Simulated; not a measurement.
Fl, 114 electrons, occupied as [Rn] 5f14 6d10 7s1 7p3 (a chosen configuration; the ground configuration is not known).

All-electron calculation, Dirac Kohn-Sham, BLYP, spin-unpolarised, spherical densities, finite nucleus; open shells fill j = l - 1/2 first; Fermi nuclear charge, rms radius 6.1 fm (estimated from 0.836 A^(1/3) + 0.57 fm). Program: a radial shooting solver on a logarithmic mesh with Libxc functionals.

Energy parts (eV):
| part | energy |
|---|---|
| total | -1353702.74 |
| kinetic | 1973447.78 |
| electron-nucleus | -3786484.81 |
| Hartree | 479236.51 |
| exchange-correlation | -19902.22 |

Orbitals (lengths in bohr, moments of r in powers of bohr):
1s1/2: occ. 2; eigenvalue (eV) -200933.9; <r^4> 5.567e-08; <r^2> 0.0001322; small-component weight 2.15e-01
2s1/2: occ. 2; eigenvalue (eV) -41187.95; <r^4> 6.573e-06; <r^2> 0.001869; small-component weight 5.35e-02
2p1/2: occ. 2; eigenvalue (eV) -40238.43; <r^4> 3.358e-06; <r^2> 0.001187; small-component weight 5.44e-02
2p3/2: occ. 4; eigenvalue (eV) -28222.72; <r^4> 0.00001081; <r^2> 0.002335; small-component weight 4.04e-02
3s1/2: occ. 2; eigenvalue (eV) -11081.42; <r^4> 0.0002384; <r^2> 0.01242; small-component weight 1.88e-02
3p1/2: occ. 2; eigenvalue (eV) -10593.73; <r^4> 0.0001900; <r^2> 0.01077; small-component weight 1.90e-02
3p3/2: occ. 4; eigenvalue (eV) -7680.044; <r^4> 0.0004402; <r^2> 0.01674; small-component weight 1.48e-02
3d3/2: occ. 4; eigenvalue (eV) -6893.493; <r^4> 0.0002635; <r^2> 0.01222; small-component weight 1.47e-02
3d5/2: occ. 6; eigenvalue (eV) -6407.551; <r^4> 0.0003245; <r^2> 0.01373; small-component weight 1.39e-02
4s1/2: occ. 2; eigenvalue (eV) -3193.286; <r^4> 0.004469; <r^2> 0.05586; small-component weight 7.37e-03
4p1/2: occ. 2; eigenvalue (eV) -2949.301; <r^4> 0.004261; <r^2> 0.05390; small-component weight 7.32e-03
4p3/2: occ. 4; eigenvalue (eV) -2114.479; <r^4> 0.008741; <r^2> 0.07781; small-component weight 5.71e-03
4d3/2: occ. 4; eigenvalue (eV) -1730.442; <r^4> 0.008217; <r^2> 0.07359; small-component weight 5.48e-03
4d5/2: occ. 6; eigenvalue (eV) -1598.389; <r^4> 0.009730; <r^2> 0.08030; small-component weight 5.15e-03
4f5/2: occ. 6; eigenvalue (eV) -1095.058; <r^4> 0.007842; <r^2> 0.06831; small-component weight 4.80e-03
4f7/2: occ. 8; eigenvalue (eV) -1055.980; <r^4> 0.008481; <r^2> 0.07124; small-component weight 4.66e-03
5s1/2: occ. 2; eigenvalue (eV) -843.5333; <r^4> 0.06391; <r^2> 0.2147; small-component weight 2.82e-03
5p1/2: occ. 2; eigenvalue (eV) -732.6324; <r^4> 0.06897; <r^2> 0.2214; small-component weight 2.72e-03
5p3/2: occ. 4; eigenvalue (eV) -490.4758; <r^4> 0.1398; <r^2> 0.3156; small-component weight 2.06e-03
5d3/2: occ. 4; eigenvalue (eV) -327.8152; <r^4> 0.1818; <r^2> 0.3532; small-component weight 1.82e-03
5d5/2: occ. 6; eigenvalue (eV) -293.9824; <r^4> 0.2170; <r^2> 0.3857; small-component weight 1.69e-03
5f5/2: occ. 6; eigenvalue (eV) -101.0914; <r^4> 0.4351; <r^2> 0.5152; small-component weight 1.26e-03
5f7/2: occ. 8; eigenvalue (eV) -93.7181; <r^4> 0.4796; <r^2> 0.5401; small-component weight 1.21e-03
6s1/2: occ. 2; eigenvalue (eV) -160.8070; <r^4> 1.066; <r^2> 0.8744; small-component weight 8.64e-04
6p1/2: occ. 2; eigenvalue (eV) -119.6867; <r^4> 1.387; <r^2> 0.9874; small-component weight 7.69e-04
6p3/2: occ. 4; eigenvalue (eV) -67.0716; <r^4> 3.351; <r^2> 1.522; small-component weight 5.10e-04
6d3/2: occ. 4; eigenvalue (eV) -19.6461; <r^4> 10.50; <r^2> 2.526; small-component weight 3.12e-04
6d5/2: occ. 6; eigenvalue (eV) -15.2993; <r^4> 14.63; <r^2> 2.942; small-component weight 2.70e-04
7s1/2: occ. 1; eigenvalue (eV) -15.2457; <r^4> 43.47; <r^2> 5.331; small-component weight 1.44e-04
7p1/2: occ. 2; eigenvalue (eV) -6.6146; <r^4> 118.4; <r^2> 8.377; small-component weight 9.00e-05
7p3/2: occ. 1; eigenvalue (eV) -2.4835; <r^4> 622.5; <r^2> 18.52; small-component weight 3.74e-05

The highest occupied level is 7p3/2 at -2.484 eV. The density falls to 0.001 e/bohr^3 at r = 4.79 bohr. Summed over all electrons, <r^2> = 94.00 bohr^2, which gives a Langevin (diamagnetic) susceptibility term of -74.4 x 10^-6 cm^3/mol.

Run time: the run behind this took 0.26 s of wall time on one thread (processor not recorded).
